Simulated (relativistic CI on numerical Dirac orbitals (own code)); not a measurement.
Pa II: sensitivity of the levels to the model

Base calculation: Dirac-Coulomb-Breit CI, KLI orbitals optimised for each configuration, model QED (radiative potential, 1s self-energy scaled to tabulated hydrogen-like ionisation energies), valence Slater integrals scaled by 0.85, P86 correlation energy added to each configuration.

Configuration list (outside the closed core [Rn]): 5f²7s², 5f²7s6d, 5f7s6d², 5f7s²6d, 5f²7s7p, 5f³7s, 5f²6d7p, 5f³6d, 5f⁴, 5f7s²7p, 5f²7s7d, 5f7s²7d, 5f²6d², 5f6d³, 5f6d²7p, 7s²6d², 7s6d³, 7s6d²7p, 7s6d²7d. Double excitations out of closed p, d and f shells are left out; levels of such configurations are missing from the list, as are those of other unlisted configurations, and high levels can miss mixing partners.

Variants: (1) no correlation estimate; (2) self-excluded LDA correlation estimate; (3) QED terms removed. Shifts of the energy above 5f²7s6d ⁵K5, in cm⁻¹, for the lowest level and the first level of each name with at least 55 % of one term (blank where a level changes its place among those of its configuration and J or its character, or is not in the variant):

```
       Level    Base     Δ(1)    Δ(2)    Δ(3)
 5f²7s6d ⁵K5     0.0      0.0     0.0     0.0
5f7s6d² ⁵H°3   893.2  -1812.3  +414.7  -139.5
 5f²7s6d ⁵I4  1921.8   -130.4   +11.9    -1.3
5f7s6d² ⁵I°5  2586.0  -1671.0  +378.7  -132.0
 5f²7s6d ⁵G2  2586.4    +19.1    -4.1    -3.2
 5f²7s6d ⁵I5  3239.9    -41.6    +6.2    -1.1
 5f²7s6d ⁵G3  3465.5    +29.3    -6.1    -3.6
 5f²7s6d ⁵K7  4158.4    +81.7   -20.8    -6.8
 5f²7s6d ⁵H3  4185.0    +26.6    -6.2    -3.1
 5f²7s6d ³H4  4320.2    +18.3    -0.6   -11.7
5f7s6d² ⁵D°0  4943.4  -1814.6  +417.1  -140.5
5f7s6d² ⁵I°6  4975.5  -1627.0  +370.9  -133.2
  5f6d³ ⁵I°4  6268.5   -487.6  +211.4   -40.4
  5f²6d² ⁵L7  6359.4  +1150.3  -248.5  +114.1
```

Correlation outside the listed configurations is missing or only estimated: errors of thousands of cm⁻¹ between configurations and terms are usual at this charge. Rates and lifetimes follow the computed energies and can be off by large factors. The fine structure of a lone outer electron comes out too small, for d and f at times inverted, and misplaced configurations move strength between like terms. 7 of the 16 excited levels that our extract of the measured tables holds in this range could be paired (the sources list more); they are missed by 3122 cm⁻¹ on average and 4805 at most, and levels without a partner can miss by more. Some levels of the ground configuration have no partner and can miss by 10 % or more. The computed lowest level isn't the tabulated ground level, which NIST ASD gives as 5f2 7s2 3H4.

Ionisation energy from the two ground configurations alone: base 10.76 eV; no correlation estimate 10.2 eV; self-excluded LDA correlation estimate 10.84 eV; QED terms removed 10.8 eV. The NIST ASD value (semi-empirical) is 11.9 eV. The gap of more than 2 % comes from missing correlation, or from a tabulated value that is itself an estimate.

LS names give the leading component of a level, which can be under half, so a name can repeat, a term be missing and a line seem to break the LS rules.

Timing: 4 timed runs behind this took 6.2 to 7 s of wall time each, on one thread of Intel Xeon Platinum 8488C (Sapphire Rapids). The hosts were shared with other jobs.
